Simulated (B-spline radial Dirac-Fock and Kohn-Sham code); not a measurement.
The computed values come from a radial B-spline solver: independent-particle radiative and Coulomb Auger rates from relativistic LDA hole-state orbitals, with Dirac-Fock energies. Free neutral atoms.

Question: Order these holes by natural width, smallest first.
A. Ta M5 (3d5/2)
B. Cd K (1s)
C. Au L3 (2p3/2)
D. Ag L3 (2p3/2)
E. Hs K (1s)

Answer: A (1.77 eV), D (2.16 eV), C (5.56 eV), B (7.13 eV), E (174 eV).
